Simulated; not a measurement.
Rn49+, 37 electrons, occupied as [Kr] 4d1. All-electron calculation, scalar-relativistic Kohn-Sham, r2SCAN, spin-polarised, spherical densities, finite nucleus; open shells are filled with parallel spins first (spin-orbit coupling, left out, can overturn this in heavy ions); meta-GGA in the generalised Kohn-Sham scheme; Fermi nuclear charge, rms radius 5.6915 fm. Program: a radial shooting solver on a logarithmic mesh with Libxc functionals.

Unscreened Slater integrals over Kohn-Sham orbitals (cm^-1). They are taken over the spin-up orbitals.

integral,value
"F0(4d,4d)",590110
"F2(4d,4d)",300260
"F4(4d,4d)",205050
"F0(4d,4p)",586250
"F2(4d,4p)",299470
"G1(4d,4p)",369970
"G3(4d,4p)",238130
"F0(4d,4s)",597090
"G2(4d,4s)",297080
"F0(4d,3d)",753200
"F2(4d,3d)",227990
"F4(4d,3d)",115580
"G0(4d,3d)",71783
"G2(4d,3d)",92725
"G4(4d,3d)",73482
"F0(4p,4p)",584350
"F2(4p,4p)",303620
"F0(4p,4s)",594690
"G1(4p,4s)",399910
"F0(4p,3d)",739290
"F2(4p,3d)",215150
"G1(4p,3d)",69321
"G3(4p,3d)",70494
"F0(4s,4s)",606150
"F0(4s,3d)",758180
"G2(4s,3d)",73120
"F0(3d,3d)",1346800
"F2(3d,3d)",690290
"F4(3d,3d)",445100

Derived for the open shells (J is the average intra-shell exchange parameter used in DFT+U). 4d: Racah B = F2/49 - 5 F4/441 = 3803 cm^-1, C = 35 F4/441 = 16270 cm^-1, C/B = 4.28, F4/F2 = 0.683, J = (F2 + F4)/14 = 36090 cm^-1.

Time and hardware: the calculation behind this took 0.13 s of wall time on one thread (processor not recorded).
